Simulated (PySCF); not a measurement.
Species: CH₆GeOSi.
SMILES: `O=C[SiH2][GeH3]`

Torsions of this conformer, `[O:1]=[CH:2][SiH2:3][GeH3:4]`: O1–C2–Si3–Ge4 1°.

The closed-shell ground state was solved at several levels (PySCF, density fitting, gas phase). Isolated species at its PBE0-D3(BJ)/def2-SVP geometry (one conformer only). The calculation is non-relativistic and has no spin–orbit coupling, an omission that weighs most on germanium.

```
        level  basis functions  total energy (Eh)  HOMO (eV)  LUMO (eV)  gap (eV)  dipole (D)
 KT3/pcSseg-2              262         -2495.4631      -5.92      -2.79      3.13        1.82
PBE0/pcSseg-1              129         -2482.6441      -7.16      -1.60      5.56        2.05
```

(1) Estimate the row for PBE0/def2-SVPD, a basis of 153 functions; the other rows only guide the guess.

(2) Over all these levels, which gives the widest orbital gap and which the narrowest?

(3) How far do the dipole and the HOMO energy spread over the levels?

## Answers

(1) Total energy -2482.4563 Eh, HOMO -7.23 eV, LUMO -1.76 eV, gap 5.47 eV, dipole 2.04 D.

(2) PBE0/pcSseg-1 (global hybrid, 25 % exact exchange) has the widest, 5.56 eV, and KT3/pcSseg-2 (GGA) the narrowest, 3.13 eV. Functional and basis both differ between the two, so the spread mixes both effects.

(3) The dipole runs from 1.82 to 2.05 D (mean 1.97 D) and the HOMO from -7.23 to -5.92 eV.

Wall-clock times with 10 atoms in the input: PBE0/pcSseg-1 NMR shielding, 10 s; TDDFT PBE0/def2-SVPD, 37 s; KT3/pcSseg-2 NMR shielding, 39 s. They ran on one thread (processor not recorded). The times give a sense of scale, and aren't a controlled comparison.
